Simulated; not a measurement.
The numbers below are computed, except where a source is named.
Species: the meitnerium ion Mt96+. Configuration: [Ne] 3s2 3p1.

Code: a radial shooting solver on a logarithmic mesh with Libxc functionals. Model: Dirac Kohn-Sham, LDA (Slater exchange, Perdew-Wang correlation), spin-unpolarised, spherical densities, finite nucleus; open shells are shared between the two j in proportion to 2j + 1; Fermi nuclear charge, rms radius 6.02 fm (estimated from 0.836 A^(1/3) + 0.57 fm).

Energy parts (eV):
total: -801602.40
kinetic: 1219485.81
electron-nucleus: -2063198.81
Hartree: 49051.23
exchange-correlation: -6940.63

Orbitals (lengths in bohr, moments of r in powers of bohr; <r^-3> diverges for s and p1/2):
orbital      occ.  eigenvalue (eV)  <r^-3>
1s1/2           2        -188502.3       -
2s1/2           2        -45921.88       -
2p1/2           2        -45138.80       -
2p3/2           4        -35628.23   68750
3s1/2           2        -18421.66       -
3p1/2    0.333333        -18134.14       -
3p3/2    0.666667        -15484.87   21940

The highest occupied level is 3p3/2 at -15484.9 eV. The density falls to 0.001 e/bohr^3 at r = 0.35 bohr. Summed over all electrons, <r^2> = 0.05734 bohr^2, which gives a Langevin (diamagnetic) susceptibility term of -0.0454 x 10^-6 cm^3/mol. The electron density at the nucleus is 2.622e+07 e/bohr^3. For comparison, the ionisation energy in NIST's Atomic Spectra Database is 18200 eV (theoretical). In exact Kohn-Sham theory the highest level is minus the ionisation energy, but local and semilocal functionals leave it too shallow, through self-interaction and a potential that decays too fast; potentials with the right tail come closer.

Beside tabulated values, note that spin-unpolarised runs miss the spin-polarisation part of the exchange energy of open shells.

The run behind this took 0.05 s on one thread (processor not recorded).
